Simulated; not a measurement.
Computed with an electronic-structure code on PBE0-D4/def2-TZVP structures; ΔE is electronic, products minus reactants. CBS: MP2 limit from def2 TZ/QZ plus the TZ coupled-cluster correction, frozen cores. This one scheme is used for every species. DFT in def2-TZVPP. B3LYP here is the variant with VWN-RPA as its local correlation; programs differ in this. For Ga outer-core shells are correlated without core-valence functions, which leaves a few kJ/mol of doubt a bond. Scalar relativity is left out up to krypton. Each species was taken in one conformer, which may not be the lowest.

Reaction (substitution at a C–Ga bond): `F[CH]([GaH2])[SiH2]Cl` + NH₃ → `NC(F)[SiH2]Cl` + `[GaH3]`

| level | ΔE (kcal/mol) |
| --- | --- |
| B3LYP-D4 | 4.5 |
| PBE | 4.1 |

**Question.** What does CCSD(T)/CBS give? (Estimate.)

**Answer.** Computed: +7.0 kcal/mol. The listed levels differ from it by -2.5, -2.9 kcal/mol.

Largest T1 diagnostic among the species: 0.013.

The D4 term adds +0.9 kcal/mol with B3LYP and +0.5 kcal/mol with PBE0; it sums over pairs of atoms, weighted by their polarisabilities, and B3LYP, whose exchange is more repulsive, gets the larger term. In def2-TZVPP, CCSD(T) changes the Hartree–Fock value by +4.1 kcal/mol (the triples alone add +0.3 kcal/mol) and MP2 changes it by +4.7 kcal/mol.

CCSD(T)/CBS has its own doubt, a few kJ/mol and more with outer-core shells, so smaller differences from it don't rank the levels.

Wall times of runs on species here (4 to 10 atoms): PBE0-D4/def2-TZVPP single point (4 runs), 0.46 to 4.9 s each; B3LYP-D4/def2-TZVPP single point (4 runs), 0.83 to 7.5 s each; PBE0-D4/def2-TZVP relaxation (4 runs), 2.3 to 49 s each; CCSD(T)/def2-TZVPP single point (4 runs), 1.6 s to 5 min each. They ran on 2 to 4 threads of AMD EPYC 7R13 or Arm Neoverse V1 (where recorded). Some hosts were shared, and the program was a development build.
